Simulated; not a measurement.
Reactions of CH$_{6}$ClGaSi, SMILES `[SiH3][CH2][GaH][Cl]`.

Isolated molecules relaxed with PBE0-D4/def2-TZVP; ΔE leaves out vibrations. CCSD(T)/CBS is the MP2 limit (def2-TZVPP, def2-QZVPP) plus CCSD(T) − MP2 in def2-TZVPP, frozen cores. This one scheme is used for every species. Triplets are unrestricted, without spin–orbit coupling. For Ga outer-core shells are correlated without core-valence functions, which leaves a few kJ/mol of doubt a bond. Scalar relativity is left out up to krypton. One conformer a species, not always the lowest.

| reaction | MP2/CBS(def2) (kcal/mol) |
| --- | --- |
| `[SiH3][CH2][GaH][Cl]` → `[CH3][GaH][Cl]` + `[SiH2]` | 63.4 |
| `[SiH3][CH2][GaH][Cl]` → `[CH2]` (triplet) + `[SiH3][GaH][Cl]` | 116.5 |
| `[SiH3][CH2][GaH][Cl]` + `CC1N[SiH2]1` → `CC1[SiH2]N1[SiH3]` + `[CH3][GaH][Cl]` | -14.9 |
| `[SiH3][CH2][GaH][Cl]` + CH₃SH → `C[S][GaH][Cl]` + `C[SiH3]` | -21.3 |
| `[SiH3][CH2][GaH][Cl]` + H₂ → `[CH3][GaH][Cl]` + SiH₄ | -1.1 |
| `[SiH3][CH2][GaH][Cl]` + H₂S → `[SiH3][CH2][GaH][SH]` + HCl | 6.5 |
| `[SiH3][CH2][GaH][Cl]` + `O[SiH3]` → `[SiH3]O[SiH3]` + `[CH3][GaH][Cl]` | -22.9 |
| `[SiH3][CH2][GaH][Cl]` + H₂S → `[SH][GaH][Cl]` + `C[SiH3]` | -20.8 |
| `[SiH3][CH2][GaH][Cl]` + H₂O → `[OH][GaH][CH2][SiH3]` + HCl | 16.2 |
| `[SiH3][CH2][GaH][Cl]` + `N[SiH](O)Cl` → `N[SiH](Cl)O[SiH3]` + `[CH3][GaH][Cl]` | -22.6 |

Q: Give the CCSD(T)/CBS values in the same order. (An estimate is asked.)

A: The calculation gave: 58.5, 111.3, -14.1, -21.0, -2.7, 6.7, -22.8, -20.6, 15.7, -22.5 kcal/mol.

Largest T1 diagnostic: 0.014, for `[SiH2]`.

Wall-clock times of runs on species here (2 to 14 atoms): PBE0-D4/def2-TZVPP single point (22 runs), 0.05 to 4.2 s each on 2 to 4 threads, plus one NVIDIA H100 GPU for one of the runs; MP2/def2-QZVPP single point (11 runs), 4.3 to 32 s each on 2 to 4 threads, plus one NVIDIA H100 GPU for one of the runs. They ran on various AMD EPYC, Arm Neoverse and Intel Xeon processors (where recorded). Some hosts and some GPUs were shared, and the program was a development build.
